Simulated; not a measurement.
Consider the formal exchange of groups at the Al–C bond: `C[CH]([SiH3])[AlH][AlH2]` + `BC` → `C[BH][AlH][AlH2]` + `CC[SiH3]`.

Calculated with an electronic-structure code (gas phase, PBE0-D4/def2-TZVP geometries, no zero-point term in ΔE). CCSD(T)/CBS adds triple-zeta CCSD(T) − MP2 to the extrapolated MP2 energy (def2 sets, frozen cores). This one scheme is used for every species. Functionals use def2-TZVPP. B3LYP here is the variant with VWN-RPA as its local correlation; programs differ in this. One conformer a species, not always the lowest.

```json
{"level": "PBE-D4", "ΔE (kcal/mol)": "4.2", "difference from CCSD(T)/CBS": "-2.9"}
{"level": "PBE0-D4", "ΔE (kcal/mol)": "5.2", "difference from CCSD(T)/CBS": "-1.9"}
{"level": "B3LYP-D4", "ΔE (kcal/mol)": "6.3", "difference from CCSD(T)/CBS": "-0.8"}
{"level": "ωB97M-V", "ΔE (kcal/mol)": "7.7", "difference from CCSD(T)/CBS": "0.6"}
{"level": "B2PLYP", "ΔE (kcal/mol)": "6.2", "difference from CCSD(T)/CBS": "-0.9"}
{"level": "SCS-MP2/def2-TZVPP", "ΔE (kcal/mol)": "8.5", "difference from CCSD(T)/CBS": "1.4"}
{"level": "CCSD/def2-TZVPP", "ΔE (kcal/mol)": "6.4", "difference from CCSD(T)/CBS": "-0.7"}
{"level": "HF/def2-QZVPP", "ΔE (kcal/mol)": "5.5", "difference from CCSD(T)/CBS": "-1.6"}
{"level": "SCS-MP2/def2-QZVPP", "ΔE (kcal/mol)": "8.6", "difference from CCSD(T)/CBS": "1.5"}
{"level": "CCSD/CBS(def2)", "ΔE (kcal/mol)": "6.6", "difference from CCSD(T)/CBS": "-0.5"}
{"level": "CCSD(T)/CBS", "ΔE (kcal/mol)": "7.1", "difference from CCSD(T)/CBS": "0"}
```

Largest T1 diagnostic among the species: 0.013.

From PBE to PBE0 (25 % exact exchange), in def2-TZVPP and without D4, ΔE moves by +1.2 kcal/mol. The D4 term adds +2.1 kcal/mol with B3LYP and +1.2 kcal/mol with PBE0; it sums over pairs of atoms, weighted by their polarisabilities, and B3LYP, whose exchange is more repulsive, gets the larger term.

CCSD(T)/CBS has its own doubt, a few kJ/mol and more with outer-core shells, so smaller differences from it don't rank the levels.

Wall-clock times of runs on species here (7 to 15 atoms): PBE-D4/def2-TZVPP single point (4 runs), 1.5 to 5.5 s each on 2 to 4 threads; B3LYP-D4/def2-TZVPP single point (4 runs), 2.4 to 10 s each on 2 to 4 threads; B97M-V/def2-TZVPP single point (3 runs), 3.1 to 12 s each on 2 threads; wB97M-V/def2-TZVPP single point (4 runs), 3.8 to 18 s each on 2 to 4 threads; PBE0-D4/def2-TZVP relaxation (4 runs), 12 s to 2.4 min each on 2 to 4 threads; CCSD(T)/def2-TZVPP single point (4 runs), 7 s to 16 min each on 2 to 4 threads. They ran on Arm Neoverse V2 or Intel Xeon Platinum 8175M (where recorded). Some hosts were shared, and the program was a development build.
